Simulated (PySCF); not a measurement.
CH7ClOSi3, SMILES Cl[Si@@H]1OC[SiH2][SiH2]1. Heavy atoms are numbered as in [Cl:1][Si@@H:2]1[O:3][CH2:4][SiH2:5][SiH2:6]1. Hydrogens are named by the atom that carries them.

Geometry: PBE0-D3(BJ)/def2-SVP. The structure was generated by enumeration; whether it is a known compound was not checked. One conformer was computed; it need not be the lowest.

Method: PBE/def2-TZVP in PySCF.

ESP charges are fitted to the potential on shells at 1.4 to 2.0 van der Waals radii. Atomic charges (e), one atom of each kind:

```tsv
atom	Löwdin	ESP fit	meta-Löwdin	Mulliken	IAO
Cl1	0.22	-0.14	-0.30	-0.23	-0.32
Si2 (SiH)	-0.24	0.23	0.75	0.40	0.84
O3	0.10	-0.26	-0.56	-0.28	-0.60
C4 (CH2)	-0.47	-0.09	-0.22	-0.15	-0.32
Si5 (SiH2)	0.17	0.18	0.32	0.09	0.41
Si6 (SiH2)	0.06	0.03	0.03	-0.05	0.07
H on Si2	-0.03	0.00	-0.07	-0.01	-0.10
H on C4	0.13	0.09	0.12	0.12	0.14
H on Si5	-0.02	-0.05	-0.06	-0.01	-0.09
H on Si6	-0.01	-0.02	-0.04	0.01	-0.06
```

Computed Mayer and Wiberg (Löwdin basis) orders of the bonds:
```tsv
bond	Mayer	Wiberg
Cl1–Si2	1.14	1.80
Si2–O3	1.20	1.54
O3–C4	0.96	1.48
C4–Si5	0.98	1.13
Si2–Si6	0.91	1.06
Si5–Si6	0.96	1.10
```
